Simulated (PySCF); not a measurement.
**Peak assignment**

Bonds (- single, = double, # triple, : aromatic): O1=C2, C2-F3, C2-C4, C4:C5, C5:C6, C6:C7, C7:C8, C8-Si9, C8:C10, C10:C4. C5 carries H11; C6 carries H12; C7 carries H13; Si9 carries H14, H15, H16; C10 carries H17.

[PySCF 2.14: GFN2-xTB geometry; shielding tensors at PBE0/pcSseg-1 (GIAO); isolated molecule; relativity neglected; one computed conformer; fast rotation and ring inversion assumed for equivalent nuclei]

δ = σ(ref) − σ, references computed at the same level: TMS for 13C (σref 186.93), 1H (σref 31.72).

Problem. Assign these signals to the numbered atoms. 13C{1H} NMR (computed): δ 166.0, 148.6, 147.7, 139.4, 137.3, 133.6, 128.6.

Solution. 
```tsv
δ (ppm)	atoms	environment	reason
166.0	C2	carbonyl carbon	–
148.6	C7	aromatic CH	–
147.7	C10	aromatic CH	–
139.4	C5	aromatic CH	the aromatic region
137.3	C8	substituted aromatic carbon	–
133.6	C6	aromatic CH	the aromatic region
128.6	C4	substituted aromatic carbon	–
```

C7 and C10 lie closer than the usual error of such a calculation, so a measured spectrum could show them in the other order.

Problem. Assign these signals to the numbered atoms. 1H NMR (400 MHz, computed): δ 8.78 (m, 1H), 8.43 (m, 1H), 8.16 (d, 1H), 7.79 (m, 1H), 4.63 (s, 3H).

Solution. 
8.78 → H17, hydrogen on an aromatic CH: ring current plus the deshielding of an ortho carbonyl group
8.43 → H11, hydrogen on an aromatic CH
8.16 → H13, hydrogen on an aromatic CH
7.79 → H12, hydrogen on an aromatic CH
4.63 → H14/H15/H16, hydrogen on a silicon bonded to C

Splittings by 19F in the carbon and heteronuclear signals aren't shown, as no couplings were computed. Shifts are as computed. Against solution values, carbons near 30 ppm lie about +3 ppm off and those near 130 ppm about +5 ppm. Of 1211 compounds with measured shifts, 218 miss one by over three times the rms of a fit or turn the order of signals round; such compounds aren't used in these exercises. Multiplicities follow the n + 1 count of equivalent neighbours, as no J values were calculated; m marks all less simple cases, F and P coupling included.

Timing: the PBE0/pcSseg-1 NMR shielding run behind this (17 atoms in its input) needed 47 s of wall time on one thread of Intel Xeon Platinum 8488C, with a peak memory of 0.94 GiB. The host was shared with other jobs, which can slow a run.
